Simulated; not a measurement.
Ideal-gas functions of CH$_{4}$AlFN$_{2}$, SMILES `N=C[NH][AlH][F]` at 600 K and 1 bar, from a frequency run at PBE0-D4/def2-TZVP.

Molar mass 90.04 g/mol, point group Cs (symmetry number 1), electronic degeneracy 1, moments of inertia 69.045, 178.353, 247.399 u Å². Harmonic wavenumbers (cm⁻¹, unscaled): 109, 121, 176, 269, 481, 583, 603, 646, 714, 865, 873, 1090, 1119, 1221, 1401, 1432, 1737, 2004, 3096, 3472, 3588.

Use S(trans) = R[1.5 ln M + 2.5 ln T − 1.1517]; rotational temperatures θ = 24.2544 K / I; S(rot) = R[ln(√π/σ · √(T³/θAθBθC)) + 1.5]; for each mode x = 1.438777 ν̃/T, S = R[x/(eˣ − 1) − ln(1 − e⁻ˣ)] and H = RT x/(eˣ − 1); 1 cm⁻¹ = 0.0119627 kJ/mol; R = 8.31446 J/(mol·K).

By hand: the entropy, in J/(mol·K).

Translation 179.5. Rotation: θ = 0.3513, 0.136, 0.098 K, giving 119.3. Vibration, mode by mode: 19.49, 18.63, 15.55, 12.10, 7.57, 6.17, 5.94, 5.46, 4.79, 3.59, 3.54, 2.35, 2.22, 1.83, 1.30, 1.22, 0.68, 0.40, 0.04, 0.02, 0.01, in all 112.9. Electronic 0.0. Sum 411.7 J/(mol·K).

By hand: H − E and G − E in kJ/mol, counted from the electronic energy.

Zero-point energy ½ × 25600 × 0.0119627 = 153.1; thermal vibration 34.9; translation, rotation and pV give 4 RT = 20.0. H − E = 208.0 kJ/mol, and G − E = 208.0 − 600 × 411.7/1000 = -39.0 kJ/mol.

Vibration gives 27 % of the entropy, 38.1 J/(mol·K) of it from the modes under 150 cm⁻¹: soft modes count most, and the harmonic formula is weakest for them. The sum counts one conformer and one mirror image; others add a mixing term.

Wall times of runs on this molecule (9 atoms): PBE0-D4/def2-TZVP relaxation, 29 s; PBE0-D4/def2-TZVP vibrational analysis, 2.3 min. They ran on 2 threads of AMD EPYC 7B13. The hosts were shared, so the times are rough. The program was a development build.
